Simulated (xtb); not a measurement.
Intended: C8H12 (SMILES C1=CCCC=CCC1), singlet, at a GFN2-xTB geometry, atoms displaced at random by about 0.06 Å a coordinate, GFN2-xTB (xtb).

Input for xtb:
```
$ xtb mol.xyz --gfn 2 --chrg 0 --uhf 0 --opt --cycles 2 --json

# file mol.xyz
20

C     -0.68893005    -1.75113708    -0.02061172
C      0.58746413    -1.71790865    -0.11582558
C      1.51903212    -0.64810092    -0.47296687
C      1.57698946     0.51147973     0.63412607
C      0.63593069     1.66310415     0.05030488
C     -0.68521138     1.78251217     0.16530419
C     -1.65405118     0.64674092     0.54618786
C     -1.51149614    -0.62981261    -0.53568359
H     -1.22115772    -2.56373742     0.21836354
H      1.17526843    -2.58492656     0.19348570
H      1.19919878    -0.16270348    -1.51326843
H      2.69887970    -0.97109713    -0.75470754
H      2.39702589     0.87430820     0.83898778
H      1.24739454     0.12447481     1.46749691
H      1.22519632     2.62082810    -0.30108698
H     -1.06509466     2.61147367    -0.21308999
H     -1.15806350     0.20026446     1.45061318
H     -2.62589406     0.98878913     0.52914654
H     -1.13864248    -0.14547687    -1.43958895
H     -2.47046013    -0.99849598    -0.60366319
```

The log (banner, timings and long lists left out):

```
     2   6 C    3.991 --     1 C    1.928     3 C    1.025    10 H    0.968
     3   6 C    3.997 --     2 C    1.025    12 H    0.981     4 C    0.966
                            11 H    0.965
     4   6 C    3.997 --     5 C    1.023    13 H    0.980    14 H    0.967
                             3 C    0.966
     5   6 C    3.991 --     6 C    1.928     4 C    1.023    15 H    0.969
     6   6 C    3.991 --     5 C    1.928     7 C    1.025    16 H    0.969
     7   6 C    3.998 --     6 C    1.025    18 H    0.982    17 H    0.965
                             8 C    0.965
     8   6 C    3.997 --     1 C    1.023    20 H    0.981    19 H    0.967
                             7 C    0.965
     9   1 H    0.999 --     1 C    0.969
    10   1 H    0.999 --     2 C    0.968
    11   1 H    0.998 --     3 C    0.965
    12   1 H    0.999 --     3 C    0.981
    13   1 H    0.999 --     4 C    0.980
    14   1 H    0.999 --     4 C    0.967
    15   1 H    0.999 --     5 C    0.969
    16   1 H    0.999 --     6 C    0.969
    17   1 H    0.998 --     7 C    0.965
    18   1 H    0.999 --     7 C    0.982
    19   1 H    0.998 --     8 C    0.967
    20   1 H    0.999 --     8 C    0.981
 ---------------------------------------------------------------------------

Topologies differ in total number of bonds
Writing topology from bond orders to xtbtopo.mol

molecular dipole:
                 x           y           z       tot (Debye)
 q only:       -0.005      -0.005       0.001
   full:        0.007       0.002      -0.002       0.020
molecular quadrupole (traceless):
                xx          xy          yy          xz          yz          zz
 q only:        1.214      -0.053      -1.072      -0.072      -0.175      -0.142
  q+dip:        3.726       0.128      -1.542      -0.078      -2.222      -2.183
   full:        2.202       0.076      -1.314      -0.025      -1.116      -0.888

optimized geometry written to: xtbopt.xyz

           -------------------------------------------------
          | TOTAL ENERGY              -23.192452449769 Eh   |
          | GRADIENT NORM               0.026960038290 Eh/α |
          | HOMO-LUMO GAP               4.573532458382 eV   |
           -------------------------------------------------
```

Question: Diagnose this run.

Answer: --cycles 2 stops the optimiser early. The run doesn't converge: `*** FAILED TO CONVERGE GEOMETRY OPTIMIZATION IN 2 ITERATIONS ***`. Mend: leave the default.
```diff
-$ xtb mol.xyz --gfn 2 --chrg 0 --uhf 0 --opt --cycles 2 --json
+$ xtb mol.xyz --gfn 2 --chrg 0 --uhf 0 --opt --json
```
The mended run converges to -23.19431 Eh.
